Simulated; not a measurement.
Values are calculated unless marked as measured or tabulated.
Neutral zinc, 30 electrons, occupied as [Ar] 3d10 4s1 4f1 (not the ground configuration).

Level of theory: Dirac Kohn-Sham, PBE, spin-unpolarised, spherical densities, point nucleus; open shells fill j = l - 1/2 first (a radial shooting solver on a logarithmic mesh with Libxc functionals).

Energy parts (Ry):
| part | energy |
|---|---|
| total | -3591.50833 |
| kinetic | 3658.25079 |
| electron-nucleus | -8648.11952 |
| Hartree | 1541.14609 |
| exchange-correlation | -142.78570 |

Orbitals (lengths in bohr, moments of r in powers of bohr; <r^-3> diverges for s and p1/2; r(90%) holds 90 % of the orbital's charge):
orbital  occ.  eigenvalue (Ry)     <r^-3>    <1/r>  r(90%)      <r>  small-component weight
1s1/2       2        -700.5285          -    30.23  0.0899  0.05031                1.17e-02
2s1/2       2        -85.67781          -    6.621   0.350   0.2260                2.24e-03
2p1/2       2        -75.51909          -    6.578   0.321   0.1959                2.22e-03
2p3/2       4        -73.76433      769.5    6.421   0.326   0.1993                2.19e-03
3s1/2       2        -10.08039          -    2.095    1.02   0.6812                4.98e-04
3p1/2       2         -6.86545          -    1.961    1.09   0.7064                4.48e-04
3p3/2       4         -6.64059      99.31    1.923    1.11   0.7172                4.38e-04
3d3/2       4         -1.34235      9.700    1.526    1.57   0.8924                2.98e-04
3d5/2       6         -1.31596      9.435    1.514    1.58   0.9000                2.94e-04
4s1/2       1         -0.90304          -   0.5406    3.63    2.403                4.73e-05
4p1/2       0         -0.45300          -   0.4072    4.86    3.149                2.71e-05
4p3/2       0         -0.44405      3.993   0.4013    4.92    3.192                2.65e-05
4f5/2       1         -0.03200  0.0003608  0.06303    24.0    17.41                8.55e-07
4f7/2       0         -0.03200  0.0003608  0.06303    24.0    17.41                8.55e-07
5s1/2       0         -0.16679          -   0.1782    11.1    7.362                7.42e-06

The highest occupied level is 4f5/2 at -0.435 eV. The configuration is held as typed, so some empty levels lie below it. The density falls to 0.001 e/bohr^3 at r = 3.63 bohr.

Cost: the calculation behind this took 0.17 s on one thread (processor not recorded).
